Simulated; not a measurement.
`[OH][Sn]([F])([F])[F]` + `CB([SiH3])[SiH3]` → `[F][Sn]([F])([F])[SiH3]` + `CB(O)[SiH3]`  (redistribution)

Gas-phase electronic energies from the program, PBE0-D4/def2-TZVP geometries. CCSD(T)/CBS adds triple-zeta CCSD(T) − MP2 to the extrapolated MP2 energy (def2 sets, frozen cores). Functionals use def2-TZVPP. HSE06 is defined as in plane-wave codes. def2 core potentials past Kr. For Sn outer-core shells are correlated without core-valence functions, which leaves a few kJ/mol of doubt a bond. One conformer a species, not always the lowest.

`[OH][Sn]([F])([F])[F]`:

Z-matrix (Å, degrees):
```
Sn
F 1 1.890
F 1 1.881 2 108.9
O 1 1.918 2 110.6 3 -122.1
F 1 1.884 2 107.7 3 114.7
H 4 0.963 1 112.6 2 -12.7
```

`CB([SiH3])[SiH3]`:

```xyz
13

C    -1.201   -1.252   -0.317
B    -0.116   -0.180   -0.021
Si    0.983    0.607   -1.519
Si    0.195    0.542    1.838
H    -1.076   -1.815   -1.246
H    -1.436   -1.930    0.506
H    -2.109   -0.637   -0.466
H     1.388    2.022   -1.287
H     0.322    0.518   -2.853
H     2.234   -0.210   -1.580
H    -0.352   -0.309    2.934
H    -0.477    1.875    1.913
H     1.645    0.768    2.100
```

`[F][Sn]([F])([F])[SiH3]`:

Cartesian coordinates in Å:
```
F 1.341 0.850 -2.057
Sn 0.806 -0.377 -0.705
F 0.340 -1.939 -1.687
F 2.448 -0.854 0.130
Si -1.010 0.476 0.885
H -2.192 0.778 0.047
H -1.269 -0.617 1.847
H -0.463 1.684 1.540
```

`CB(O)[SiH3]`:

```xyz
11

C    -0.208    1.287   -1.020
B    -0.242    0.411    0.275
O    -0.785    0.959    1.393
Si    0.496   -1.495    0.312
H     0.822    1.405   -1.376
H    -0.742    0.788   -1.836
H    -0.643    2.278   -0.872
H    -0.778    0.377    2.157
H     0.337   -2.115    1.663
H     1.947   -1.524   -0.027
H    -0.205   -2.371   -0.669
```

Problem. Is it downhill or uphill in electronic energy at CCSD(T)/CBS, and by how much? (Estimate.)

Solution. The calculation gave: Downhill: ΔE = -46.2 kcal/mol.

Problem. What do these levels give: LDA (SPW92), BLYP-D4, PBE0-D4, r2SCANh-D4, ωB97M-V, PBE-QIDH, revPBE, BLYP, HSE06, LC-ωPBE, CCSD(T)/def2-SVP, SCS-MP2/def2-TZVPP? (An estimate is asked.)

Solution. The calculation gave: LDA (SPW92) -51.8, BLYP-D4 -48.6, PBE0-D4 -48.2, r2SCANh-D4 -47.8, ωB97M-V -48.6, PBE-QIDH -47.6, revPBE -47.7, BLYP -49.9, HSE06 -48.7, LC-ωPBE -47.3, CCSD(T)/def2-SVP -51.2, SCS-MP2/def2-TZVPP -46.4 kcal/mol.

Largest T1 diagnostic among the species: 0.015.

From r2SCAN to r2SCAN0 (25 % exact exchange), in def2-TZVPP and without D4, ΔE moves by −0.9 kcal/mol. Leaving LDA and LC-ωPBE aside and taking each functional with its dispersion term where it has one, the values, not all of them listed here, spread over 4.7 kcal/mol, from CAM-B3LYP-D4 to B97M-V. LDA lies −3.1 kcal/mol from PBE without D4. At CCSD(T), def2-SVP lies −5.0 kcal/mol from the extrapolated value and def2-TZVPP +0.2 kcal/mol.

Wall-clock times of runs on species here (6 to 13 atoms): BLYP-D4/def2-TZVPP single point (4 runs), 1.4 to 3.1 s each on 2 to 4 threads, plus one NVIDIA H100 GPU for one of the runs; CAM-B3LYP-D4/def2-TZVPP single point (4 runs), 2 to 6.5 s each on 2 to 4 threads, plus one NVIDIA H100 GPU for one of the runs; r2SCANh-D4/def2-TZVPP single point (4 runs), 2.9 to 6 s each on 2 to 4 threads, plus one NVIDIA H100 GPU for one of the runs; CCSD(T)/def2-SVP single point (4 runs), 4.1 to 6.5 s each on 2 to 4 threads; PBE0-D4/def2-TZVP relaxation (4 runs), 12 to 63 s each on 2 to 4 threads, plus one NVIDIA H100 GPU for one of the runs; CCSD(T)/def2-TZVPP single point (4 runs), 6 s to 4.9 min each on 2 to 4 threads, plus one NVIDIA H100 GPU for one of the runs. They ran on various AMD EPYC, Arm Neoverse and Intel Xeon processors. The hosts and some GPUs were shared, and the program was a development build.
